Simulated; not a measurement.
Exchange energies: the exact (Fock) value of the Kohn-Sham orbitals and density-functional approximations, as 100 (|E| - |E exact|)/|E exact|, negative where the magnitude is too small. Species: In3+ [Kr] 4d10; N [He] 2s2 2p3; Tc2+ [Kr] 4d5; Sr [Kr] 5s2; Cd2+ [Kr] 4d10. Method: non-relativistic Kohn-Sham, exchange-only B88, spin-polarised, spherical densities, point nucleus; computed with a radial shooting solver on a logarithmic mesh with Libxc functionals. Every spin shell is full or empty, so the densities are truly spherical. Functionals are evaluated on that one density, not self-consistently.

| functional | In3+ | N | Tc2+ | Sr | Cd2+ |
|---|---|---|---|---|---|
| exact (hartree) | -153.122 | -6.56478 | -124.009 | -101.849 | -148.446 |
| LDA | -4.94 | -10.51 | -5.19 | -5.42 | -4.95 |
| B88 | -0.01 | +0.06 | +0.02 | +0.06 | +0.02 |
| PBEsol | -2.31 | -4.33 | -2.41 | -2.48 | -2.31 |
| RPBE | -0.26 | +0.50 | -0.22 | -0.17 | -0.24 |
| PW91 | -0.04 | -0.22 | -0.02 | +0.02 | -0.02 |
| WC | -0.91 | -2.22 | -0.93 | -0.94 | -0.89 |
| B86b | -0.04 | +0.16 | 0.00 | +0.06 | -0.01 |
| G96 | +0.32 | +0.07 | +0.32 | +0.33 | +0.34 |
| EV93 | -0.29 | +3.25 | -0.19 | -0.07 | -0.27 |
| SCAN | +0.16 | +0.17 | +0.20 | +0.23 | +0.17 |
| r2SCAN | -0.11 | +0.06 | -0.07 | -0.04 | -0.09 |
| MS2 | -0.60 | +0.52 | -0.53 | -0.46 | -0.58 |
| TASK | -2.23 | -2.49 | -2.32 | -2.44 | -2.25 |
| MVS | +0.07 | -0.10 | +0.05 | +0.03 | +0.08 |

Cost: 5 timed runs behind this took 0.16 to 0.3 s of wall time each (median 0.29 s), on one thread (processor not recorded).
